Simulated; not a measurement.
Problem. All-electron calculation, scalar-relativistic Kohn-Sham, r2SCAN, spin-polarised, spherical densities, finite nucleus; open shells are filled with parallel spins first (spin-orbit coupling, left out, can overturn this in heavy ions); meta-GGA in the generalised Kohn-Sham scheme; Fermi nuclear charge, rms radius of each element as measured or else 0.836 A^(1/3) + 0.57 fm. Program: a radial shooting solver on a logarithmic mesh with Libxc functionals. Each species is in its NIST ground configuration. Rank Cs3+, K3+, Rb3+, Fr3+ by mean radius of the outermost orbital (bohr), largest first.

Solution. Fr3+ 2.07, Cs3+ 1.92, Rb3+ 1.58, K3+ 1.30.

Run times: 8 timed runs behind this took 0.15 to 0.36 s of wall time each (median 0.23 s), on one thread (processor not recorded).
